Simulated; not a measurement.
Reactions of `[NH2][Mg][NH2]`.

Computed with an electronic-structure code on PBE0-D4/def2-TZVP structures; ΔE is electronic, products minus reactants. CCSD(T)/CBS is the MP2 limit (def2-TZVPP, def2-QZVPP) plus CCSD(T) − MP2 in def2-TZVPP, frozen cores. This one scheme is used for every species. Functionals use def2-TZVPP. For Mg outer-core shells are correlated without core-valence functions, which leaves a few kJ/mol of doubt a bond. Each species was taken in one conformer, which may not be the lowest.

| reaction | CCSD(T)/CBS(def2) (kJ/mol) |
| --- | --- |
| `[NH2][Mg][NH2]` + H₂O → `[NH2][Mg][OH]` + NH₃ | -61 |
| `[NH2][Mg][NH2]` + `CC` → `C[CH2][Mg][NH2]` + NH₃ | 88 |
| `[NH2][Mg][NH2]` + `[SiH3][N]([SiH3])[Mg][Cl]` → `[NH2][Mg][N]([SiH3])[SiH3]` + `[NH2][Mg][Cl]` | -4 |
| `[NH2][Mg][NH2]` + `C[N](C)[Mg][SH]` → `C[N](C)[Mg][NH2]` + `[NH2][Mg][SH]` | ? |
| `[NH2][Mg][NH2]` + HCl → `[NH2][Mg][Cl]` + NH₃ | -146 |

(1) Fill in the missing values. (An estimate is asked.)

Largest T1 diagnostic: 0.010, for `[NH2][Mg][N]([SiH3])[SiH3]`.

Results:

(1) The program gave: `[NH2][Mg][NH2]` + `C[N](C)[Mg][SH]` → `C[N](C)[Mg][NH2]` + `[NH2][Mg][SH]`: +0.9 kJ/mol.

Wall-clock times of runs on species here: PBE0-D4/def2-TZVP vibrational analysis (13 runs), 0.8 s to 4.4 min each. They ran on 2 to 4 threads of various AMD EPYC, Arm Neoverse and Intel Xeon processors (where recorded), plus one NVIDIA H100 GPU for one of the runs. Some shared hosts and GPUs; development build.
